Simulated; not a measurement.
Results of a calculation; reference values are marked as such.
All-electron atom: Pd3+ in [Kr] 4d7.

Code: a radial shooting solver on a logarithmic mesh with Libxc functionals. Model: Dirac Kohn-Sham, BLYP, spin-unpolarised, spherical densities, point nucleus; open shells fill j = l - 1/2 first.

Energy parts (eV):
total: -137286.371
kinetic: 143412.638
electron-nucleus: -331025.552
Hartree: 54230.274
exchange-correlation: -3903.732

Orbitals (lengths in bohr, moments of r in powers of bohr; r(90%) holds 90 % of the orbital's charge):
[
 {"orbital": "1s1/2", "occ.": "2", "eigenvalue (eV)": "-24198.31", "r(90%)": "0.0571", "<r^4>": "4.881e-06", "<r^2>": "0.001371", "small-component weight": "2.83e-02"},
 {"orbital": "2s1/2", "occ.": "2", "eigenvalue (eV)": "-3567.798", "r(90%)": "0.214", "<r^4>": "0.0008734", "<r^2>": "0.02250", "small-component weight": "5.91e-03"},
 {"orbital": "2p1/2", "occ.": "2", "eigenvalue (eV)": "-3312.653", "r(90%)": "0.192", "<r^4>": "0.0005708", "<r^2>": "0.01685", "small-component weight": "5.92e-03"},
 {"orbital": "2p3/2", "occ.": "4", "eigenvalue (eV)": "-3153.171", "r(90%)": "0.198", "<r^4>": "0.0006541", "<r^2>": "0.01818", "small-component weight": "5.69e-03"},
 {"orbital": "3s1/2", "occ.": "2", "eigenvalue (eV)": "-676.9707", "r(90%)": "0.559", "<r^4>": "0.04166", "<r^2>": "0.1646", "small-component weight": "1.65e-03"},
 {"orbital": "3p1/2", "occ.": "2", "eigenvalue (eV)": "-576.3003", "r(90%)": "0.560", "<r^4>": "0.04158", "<r^2>": "0.1603", "small-component weight": "1.59e-03"},
 {"orbital": "3p3/2", "occ.": "4", "eigenvalue (eV)": "-548.4996", "r(90%)": "0.575", "<r^4>": "0.04639", "<r^2>": "0.1696", "small-component weight": "1.53e-03"},
 {"orbital": "3d3/2", "occ.": "4", "eigenvalue (eV)": "-370.1882", "r(90%)": "0.564", "<r^4>": "0.04300", "<r^2>": "0.1510", "small-component weight": "1.42e-03"},
 {"orbital": "3d5/2", "occ.": "6", "eigenvalue (eV)": "-364.6429", "r(90%)": "0.569", "<r^4>": "0.04452", "<r^2>": "0.1538", "small-component weight": "1.40e-03"},
 {"orbital": "4s1/2", "occ.": "2", "eigenvalue (eV)": "-125.7858", "r(90%)": "1.36", "<r^4>": "1.481", "<r^2>": "0.9947", "small-component weight": "4.17e-04"},
 {"orbital": "4p1/2", "occ.": "2", "eigenvalue (eV)": "-94.3378", "r(90%)": "1.48", "<r^4>": "2.067", "<r^2>": "1.152", "small-component weight": "3.63e-04"},
 {"orbital": "4p3/2", "occ.": "4", "eigenvalue (eV)": "-89.7206", "r(90%)": "1.52", "<r^4>": "2.319", "<r^2>": "1.220", "small-component weight": "3.46e-04"},
 {"orbital": "4d3/2", "occ.": "4", "eigenvalue (eV)": "-41.7912", "r(90%)": "2.02", "<r^4>": "7.226", "<r^2>": "2.007", "small-component weight": "2.22e-04"},
 {"orbital": "4d5/2", "occ.": "3", "eigenvalue (eV)": "-41.2159", "r(90%)": "2.05", "<r^4>": "7.529", "<r^2>": "2.048", "small-component weight": "2.18e-04"},
 {"orbital": "5s1/2", "occ.": "0", "eigenvalue (eV)": "-30.8354", "r(90%)": "3.45", "<r^4>": "60.47", "<r^2>": "6.461", "small-component weight": "7.57e-05"},
 {"orbital": "5p1/2", "occ.": "0", "eigenvalue (eV)": "-23.9090", "r(90%)": "3.96", "<r^4>": "105.3", "<r^2>": "8.498", "small-component weight": "5.89e-05"},
 {"orbital": "5p3/2", "occ.": "0", "eigenvalue (eV)": "-23.3283", "r(90%)": "4.04", "<r^4>": "114.6", "<r^2>": "8.876", "small-component weight": "5.70e-05"}
]

The highest occupied level is 4d5/2 at -41.216 eV. The density falls to 0.001 e/bohr^3 at r = 3.14 bohr. Summed over all electrons, <r^2> = 26.35 bohr^2, which gives a Langevin (diamagnetic) susceptibility term of -20.9 x 10^-6 cm^3/mol.

Run time: the calculation behind this took 0.13 s on one thread (processor not recorded).
